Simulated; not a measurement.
Reaction (isomerisation): `B/C(=C\C)N=C` → `BCC1CC=N1`

Program: an electronic-structure code. Geometries: PBE0-D4/def2-TZVP. ΔE: electronic, gas phase. CBS: MP2 limit from def2 TZ/QZ plus the TZ coupled-cluster correction, frozen cores. One conformer a species, not always the lowest.

`B/C(=C\C)N=C`:

Z-matrix (Å, degrees):
```
C
C 1 1.479
H 1 1.096 2 110.0
H 1 1.095 2 109.7 3 116.0
H 1 1.087 2 113.2 3 -122.1
C 2 1.355 1 128.6 3 122.1
H 2 1.090 1 115.7 3 -58.8
B 6 1.535 2 122.7 1 -9.5
N 6 1.419 2 114.1 1 177.3
H 8 1.196 6 120.6 2 -167.8
H 8 1.194 6 121.2 2 9.4
C 9 1.262 6 119.1 2 -151.0
H 12 1.089 9 118.9 6 -179.7
H 12 1.097 9 123.8 6 0.5
```

`BCC1CC=N1`:

```xyz
14

B     0.013    1.041   -2.078
C     0.169    0.977   -0.533
C    -0.457   -0.220    0.139
C    -0.152   -0.491    1.638
C     0.473   -1.712    1.043
N     0.238   -1.498   -0.196
H    -0.891    0.476   -2.624
H     0.748    1.722   -2.734
H    -0.347    1.897   -0.196
H     1.209    1.107   -0.212
H    -1.520   -0.290   -0.112
H    -1.009   -0.650    2.296
H     0.536    0.215    2.108
H     0.991   -2.575    1.460
```

```
             level  ΔE (kJ/mol)
    MP2/def2-TZVPP         23.4
SCS-MP2/def2-TZVPP         25.6
```

Q: What does CCSD(T)/CBS give? (An estimate is asked.)

A: Computed: +29.5 kJ/mol. The listed levels differ from it by -6.1, -3.9 kJ/mol.

Largest T1 diagnostic among the species: 0.012.

From PBE to PBE0 (25 % exact exchange), in def2-TZVPP and without D4, ΔE moves by −11.9 kJ/mol. In def2-TZVPP, CCSD(T) changes the Hartree–Fock value by −10.1 kJ/mol (the triples alone add +3.5 kJ/mol) and MP2 changes it by −15.7 kJ/mol.

CCSD(T)/CBS has its own doubt, a few kJ/mol and more with outer-core shells, so smaller differences from it don't rank the levels.

Wall times of runs on species here (14 atoms): PBE0-D4/def2-TZVPP single point (2 runs), 2 to 3.5 s each; PBE0-D4/def2-TZVP relaxation (2 runs), 24 to 48 s each; PBE0-D4/def2-TZVP vibrational analysis, 3.6 min; CCSD(T)/def2-TZVPP single point (2 runs), 6.2 to 16 min each. They ran on 4 threads of Arm Neoverse V2 or Intel Xeon Platinum 8559C (where recorded). Some hosts were shared, and the program was a development build.
